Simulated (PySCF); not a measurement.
Intended: CH3Si (SMILES C=[SiH]), doublet (typed; the unrestricted solution is spin-contaminated), geometry from GFN2-xTB, MP2/STO-3G in PySCF.

PySCF was given this input:
```python
from pyscf import gto, scf, mp

mol = gto.M(
    atom='''
C 
Si 1 1.772511
H  1 1.080704 2 120.404025
H  1 1.083595 3 112.471627 2 147.268375
H  2 1.473417 2 118.561034 3 -163.441648
''',
    basis='sto-3g',
    spin=1,
    verbose=5,
)

mf = scf.UHF(mol)
mf.kernel()

pt = mp.MP2(mf)
pt.kernel()
print('E(MP2) = %.10f' % pt.e_tot)
mf.analyze()
```

The log (banner, timings and long lists left out):

```
number of NR cGTOs = 17
basis = sto-3g
ecp = {}

******** <class 'pyscf.scf.uhf.UHF'> ********
method = UHF
initial guess = minao
damping factor = 0
level_shift factor = 0
DIIS = <class 'pyscf.scf.diis.CDIIS'>
diis_start_cycle = 1
diis_space = 8
diis_damp = 0
SCF conv_tol = 1e-09
SCF conv_tol_grad = None
SCF max_cycles = 50
direct_scf = True
direct_scf_tol = 1e-13
number electrons alpha = 12  beta = 11
Set gradient conv threshold to 3.16228e-05
site-packages/pyscf/lib/linalg_helper.py:1407: UserWarning: site-packages/pyscf/scf/addons.py:379: matrix a is not strictly positive definite
  warnings.warn('%s:%s: matrix a is not strictly positive definite' %
Traceback (most recent call last):
  File "site-packages/pyscf/lib/linalg_helper.py", line 1401, in cho_solve
  File "site-packages/scipy/linalg/_basic.py", line 300, in solve
  File "site-packages/scipy/linalg/_basic.py", line 84, in _format_emit_errors_warnings
numpy.linalg.LinAlgError: A singular matrix detected: slice(s) [0] are singular.

During handling of the above exception, another exception occurred:

Traceback (most recent call last):
  File "input.py", line 17, in <module>
  File "<string>", line 2, in kernel
  File "site-packages/pyscf/scf/hf.py", line 2099, in scf
  File "site-packages/pyscf/scf/hf.py", line 127, in kernel
  File "site-packages/pyscf/scf/uhf.py", line 931, in get_init_guess
  File "site-packages/pyscf/scf/hf.py", line 2047, in get_init_guess
  File "site-packages/pyscf/scf/uhf.py", line 944, in init_guess_by_minao
  File "site-packages/pyscf/scf/hf.py", line 483, in init_guess_by_minao
  File "site-packages/pyscf/scf/addons.py", line 379, in project_mo_nr2nr
  File "site-packages/pyscf/lib/linalg_helper.py", line 1409, in cho_solve
  File "site-packages/scipy/linalg/_basic.py", line 300, in solve
  File "site-packages/scipy/linalg/_basic.py", line 84, in _format_emit_errors_warnings
numpy.linalg.LinAlgError: A singular matrix detected: slice(s) [0] are singular.
```

Problem. Diagnose this run.

Solution. Row 5 names one atom for both the bond and the angle. The program stops before any SCF cycle: `numpy.linalg.LinAlgError: A singular matrix detected: slice(s) [0] are singular.`. Mend: name two different atoms.
```diff
 H  1 1.083595 3 112.471627 2 147.268375
-H  2 1.473417 2 118.561034 3 -163.441648
+H  2 1.473417 1 118.561034 3 -163.441648
 ''',
```
The mended run converges to -324.68252 Eh.
